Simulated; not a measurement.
Task: These are the eigenvalues of the occupied orbitals of an atom or ion with whole-number occupations (hartree). All-electron calculation, scalar-relativistic Kohn-Sham, r2SCAN, spin-polarised, spherical densities, finite nucleus; meta-GGA in the generalised Kohn-Sham scheme; Fermi nuclear charge, rms radius of each element as measured or else 0.836 A^(1/3) + 0.57 fm. Program: a radial shooting solver on a logarithmic mesh with Libxc functionals.

| orbital | eigenvalue |
|---|---|
| 1s down | -6095.958 |
| 1s up | -6095.958 |
| 2s up | -1210.148 |
| 2s down | -1210.144 |
| 2p up | -943.1806 |
| 2p down | -943.1774 |
| 3s up | -319.9352 |
| 3s down | -319.9351 |
| 3p up | -247.8768 |
| 3p down | -247.8766 |
| 3d up | -198.7093 |
| 3d down | -198.7075 |
| 4s up | -88.85104 |
| 4s down | -88.84896 |
| 4p up | -65.42068 |
| 4p down | -65.41928 |
| 4d up | -46.59498 |
| 4d down | -46.59292 |
| 4f up | -28.34465 |
| 4f down | -28.34255 |
| 5s up | -21.83744 |
| 5s down | -21.83056 |
| 5p up | -14.23832 |
| 5p down | -14.23312 |
| 5d up | -7.57613 |
| 5d down | -7.57231 |
| 6s up | -3.73685 |
| 6s down | -3.71093 |
| 6p up | -1.88349 |
| 6p down | -1.81834 |
| 5f up | -1.45641 |
| 5f down | -1.44334 |
| 7s up | -0.55613 |
| 7s down | -0.48979 |
| 6d up | -0.47266 |

Which element is it, and in what charge state? The configuration may be excited. Open shells, if any, are filled with parallel spins first.

Result: Z = 106, seaborgium, charge +1: Sg+ in [Rn] 5f14 6d3 7s2. The list shows which subshells hold electrons but not how many an open one holds; the 1s level, -6096 hartree, gives Z - s = 110.4 by -(Z - s)^2/2, which with screening and relativity narrows Z to a few neighbours, and the depths of the outer levels then fix element, charge and occupations together.

Time and hardware: the calculation behind this took 0.26 s of wall time on one thread (processor not recorded).
